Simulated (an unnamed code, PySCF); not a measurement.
Pulling on the Si3–H4 bond in H4SiSn (SMILES [SiH3][SnH]) (multiplicity 1 held, fragments rigid). Energies count from the point at 1.489 Å.
Geometry at that point (charge 0, multiplicity 1):
```xyz
6

Sn     0.022     0.540     0.434
H     -0.413     1.519    -0.988
Si    -0.038    -1.602    -1.159
H      0.940    -1.446    -2.270
H     -1.388    -1.753    -1.768
H      0.280    -2.878    -0.465
```

Restricted levels (R-, RO-) in cc, def2 and unpolarised 6-31G sets keep to the state of the molecule at rest. Unrestricted levels (U-) break spin symmetry where that is lower. Active spaces are followed from a long bond inwards. Levels need not reach the same state.

Frozen-core correlation. Filled d and f shells under p-block atoms count as core. Rows in LANL2DZ carry no dispersion term and start afresh at each structure. LANL2DZ brings its own core potentials from Na on.

The values were computed with the unnamed code; PySCF for LANL2DZ rows. Each number belongs to the level named beside it. In def2 rows elements past Kr take small-core potentials, without spin–orbit coupling.

```json
[
 {"level": "U-HF/def2-TZVPP", "energy at R = 4.764 Å (kcal/mol)": "66.94"},
 {"level": "R-r2SCAN/def2-TZVPP", "energy at R = 4.764 Å (kcal/mol)": "113.00"},
 {"level": "R-B3LYP/LANL2DZ", "energy at R = 4.764 Å (kcal/mol)": "119.71"},
 {"level": "U-wB97X-V/def2-TZVPP", "energy at R = 4.764 Å (kcal/mol)": "87.70"},
 {"level": "U-MP2/def2-TZVPP", "energy at R = 4.764 Å (kcal/mol)": "?"},
 {"level": "U-SCS-MP2/def2-TZVPP", "energy at R = 4.764 Å (kcal/mol)": "86.18"},
 {"level": "R-CCSD(T)/def2-TZVPP", "energy at R = 4.764 Å (kcal/mol)": "68.31"},
 {"level": "FIC-NEVPT4(SD) on CASSCF(2,2)/def2-TZVPP", "energy at R = 4.764 Å (kcal/mol)": "85.81"},
 {"level": "FIC-MRCISD on CASSCF(2,2)/def2-TZVPP", "energy at R = 4.764 Å (kcal/mol)": "86.50"}
]
```

### Question
Some entries are withheld; supply them.

### Answer

- U-MP2/def2-TZVPP, energy at R = 4.764 Å (kcal/mol): 83.10

Doubts at one or more of the structures used: a spin-contaminated determinant (U-HF/def2-TZVPP, U-wB97X-V/def2-TZVPP, U-MP2/def2-TZVPP, U-SCS-MP2/def2-TZVPP); a restricted determinant that unrestricted orbitals would lower (R-r2SCAN/def2-TZVPP, R-CCSD(T)/def2-TZVPP); other coupled-cluster roots lie near (R-CCSD(T)/def2-TZVPP); T1 above 0.05 (R-CCSD(T)/def2-TZVPP). The R-CCSD(T) value of 68.31 kcal/mol lies far below the multireference values (85.81 and 86.50) because coupled cluster on a closed-shell reference breaks down at so long a bond: this is a failure of the method, not the bond's true energy.
